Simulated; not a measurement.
`FC([SiH3])Br` + HI → `FC(Br)I` + SiH₄  (substitution at a C–Si bond)

Calculated with an electronic-structure code (gas phase, PBE0-D4/def2-TZVP geometries, no zero-point term in ΔE). CCSD(T)/CBS adds triple-zeta CCSD(T) − MP2 to the extrapolated MP2 energy (def2 sets, frozen cores). This one scheme is used for every species. Functionals use def2-TZVPP. B3LYP here is the variant with VWN-RPA as its local correlation; programs differ in this. Elements past krypton have def2 core potentials. For Br, I outer-core shells are correlated without core-valence functions, which leaves a few kJ/mol of doubt a bond. Scalar relativity is left out up to krypton.

`FC([SiH3])Br`:

Cartesian coordinates in Å:
```
F 1.247 1.455 -0.254
C 0.645 0.474 0.481
Si -0.789 -0.335 -0.476
Br 1.954 -0.910 0.908
H 0.365 0.895 1.449
H -1.771 0.723 -0.830
H -1.416 -1.338 0.417
H -0.236 -0.965 -1.696
```

HI:

```xyz
2

I    -0.722   -0.343   -0.096
H     0.722    0.343    0.096
```

`FC(Br)I`:

Cartesian coordinates in Å:
```
F -0.408 -0.827 1.093
C 0.001 0.053 0.169
Br -1.520 0.756 -0.778
I 1.425 -0.873 -1.133
H 0.502 0.890 0.648
```

SiH₄:

Z-matrix (Å, degrees):
```
Si
H 1 1.485
H 1 1.485 2 109.5
H 1 1.485 2 109.5 3 -120.0
H 1 1.485 2 109.5 3 120.0
```

```json
{"level": "PBE0", "ΔE (eV)": "0.45"}
{"level": "B3LYP", "ΔE (eV)": "0.44"}
```

Problem. What does CCSD(T)/CBS give? (Estimate.)

Solution. Computed: +0.43 eV. The listed levels differ from it by 0.02, 0.01 eV.

Largest T1 diagnostic among the species: 0.011.

In def2-TZVPP, CCSD(T) changes the Hartree–Fock value by −0.11 eV (the triples alone add −0.04 eV) and MP2 changes it by −0.17 eV. From PBE to PBE0 (25 % exact exchange), in def2-TZVPP and without D4, ΔE moves by +0.07 eV.

CCSD(T)/CBS has its own doubt, a few kJ/mol and more with outer-core shells, so smaller differences from it don't rank the levels.

Wall times of runs on species here (2 to 8 atoms): PBE0-D4/def2-TZVPP single point (4 runs), 0.35 to 3.1 s each on 2 to 4 threads; PBE0-D4/def2-TZVP vibrational analysis (3 runs), 3.6 to 92 s each on 2 threads; PBE0-D4/def2-TZVP relaxation (4 runs), 2 to 28 s each on 2 to 4 threads; CCSD(T)/def2-TZVPP single point (4 runs), 0.8 s to 1.7 min each on 2 to 4 threads. The processor was Arm Neoverse V1 (where recorded). Some hosts were shared, so the times are rough. The program was a development build.
